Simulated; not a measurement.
Reaction (redistribution): `C[O][Al]([SH])[SH]` + `[SiH3]O[SiH](Br)O[SiH3]` → `[SiH3][O][Al]([SH])[SH]` + `CO[SiH](Br)O[SiH3]`

Calculated with an electronic-structure code (gas phase, PBE0-D4/def2-TZVP geometries, no zero-point term in ΔE). CCSD(T)/CBS is the MP2 limit (def2-TZVPP, def2-QZVPP) plus CCSD(T) − MP2 in def2-TZVPP, frozen cores. Functionals use def2-TZVPP. For Br outer-core shells are correlated without core-valence functions, which leaves a few kJ/mol of doubt a bond. Scalar relativity is left out up to krypton. One conformer a species, not always the lowest.

```tsv
species	PBE0-D4 energy (Eh)
`C[O][Al]([SH])[SH]`	-1154.85858
`[SiH3]O[SiH](Br)O[SiH3]`	-3596.79753
`[SiH3][O][Al]([SH])[SH]`	-1406.21852
`CO[SiH](Br)O[SiH3]`	-3345.44044
```

**Question.** Work out ΔE.

**Answer.** ΔE = (-1406.21852) + (-3345.44044) − (-1154.85858) − (-3596.79753) = -0.00285 Eh = -7.5 kJ/mol. CCSD(T)/CBS gives -8.6 kJ/mol.

Largest T1 diagnostic among the species: 0.012.

The D4 term adds +3.2 kJ/mol with B3LYP and +1.8 kJ/mol with PBE0; it sums over pairs of atoms, weighted by their polarisabilities, and B3LYP, whose exchange is more repulsive, gets the larger term.

B3LYP here is the variant with VWN-RPA as its local correlation; programs differ in this.

Wall-clock times of runs on species here (10 to 13 atoms): PBE0-D4/def2-TZVPP single point (4 runs), 2 to 7 s each on 2 to 4 threads, plus one NVIDIA H100 GPU for 2 of the runs; PBE0-D4/def2-TZVP vibrational analysis, 2.7 min on 4 threads. The processor was AMD EPYC 7R13 (where recorded). Some hosts and some GPUs were shared, so the times are rough. The program was a development build.
